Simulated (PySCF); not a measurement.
A GIAO shielding run with PySCF 2.14 (density fitting, scalar relativity only through the core potential, gas phase) on Ga(TeMe2)Cl3 (SMILES C[Te](C)->[Ga]([Cl])([Cl])[Cl]):

```
$ OMP_NUM_THREADS=1 python probes_run.py task.json out

{"job": {"kind": "nmr", "xc": "B3LYP", "basis": {"default": "pcSseg-1", "Ga": "pcSseg-2", "Te": "def2-TZVP"}, "pop": false}, "charge": 0, "multiplicity": 1}
Ga     0.556771     0.803214    -1.838061
Te     0.641778     0.768927     0.866714
C      1.035526    -1.332184     1.012481
C     -1.492702     0.594606     0.951028
H      0.452311    -1.829990     0.226548
H      0.761717    -1.683395     2.014733
H      2.109597    -1.474548     0.836223
H     -1.782647    -0.215384     0.269106
H     -1.807784     0.399277     1.982767
H     -1.895470     1.548876     0.587194
Cl     2.603345     0.771117    -2.517026
Cl    -0.577729     2.621897    -2.157878
Cl    -0.574094    -1.024524    -2.211629
```

Hardware: 1 thread of an Intel Xeon Platinum 8259CL, shared host.

Problem. How large is the calculation?

Solution. 124 electrons, 249 basis functions and 1313 auxiliary functions.

Problem. How long does it take, and how much memory does it need?

Solution. 69 s of wall time, with 14 SCF cycles and 4 response iterations; peak memory 1.3 GiB. Times on a shared host scatter by some tens of per cent.

Problem. And these other runs on the same molecule and hardware: GIAO shielding at PBE/pcSseg-1 (pcSseg-2 on Ga, def2-TZVP on Te); GIAO shielding at PBE0/pcSseg-1 (pcSseg-2 on Ga, def2-TZVP on Te)?

Solution. PBE/pcSseg-1 (pcSseg-2 on Ga, def2-TZVP on Te): 249 functions, 100 s; PBE0/pcSseg-1 (pcSseg-2 on Ga, def2-TZVP on Te): 249 functions, 90 s.
